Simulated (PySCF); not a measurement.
# Fr⁶⁰⁺: ionisation energy

Fr⁶⁰⁺ [Ar] 3d9 [3d3/2^4 3d5/2^5, M_J = 5/2] → Fr⁶¹⁺ [Ar] 3d8 [3d3/2^4 3d5/2^4, M_J = 4], as a difference of total energies. Computed with PySCF 2.14 in an uncontracted even-tempered set (15 s from 19 bohr⁻², ratio 2.8; 13 p from 24 bohr⁻², ratio 2.8; 8 d from 24 bohr⁻², ratio 2.8; 3 f from 88 bohr⁻², ratio 3), with the two-component X2C-1e Hamiltonian. Correlated levels: [Ne] frozen; the 72 highest virtual spinors dropped. "Screened" scales the spin-orbit matrix elements by Boettger's factors to mimic the two-electron term; Breit and QED terms are absent.

```csv
method,ionisation energy (eV)
GHF (spin-free),6577.0
GMP2 (spin-free),6578.4
GHF (screened spin-orbit),6519.7
GMP2 (screened spin-orbit),6521.1
```

Breit and QED terms and the two-electron picture change are absent.

The spin-free rows relax to the high-spin LS determinant and lack the spin-orbit shift.

The labels give the starting determinants; with spin-orbit coupling the two ends relaxed to ⟨J²⟩ = 8.75, ⟨L²⟩ = 6.13, ⟨S²⟩ = 0.88 and ⟨J²⟩ = 20.00, ⟨L²⟩ = 13.38, ⟨S²⟩ = 1.81.

For comparison: 6516 ± 10 eV (theoretical estimate listed by NIST; NIST Atomic Spectra Database, ionization energies).
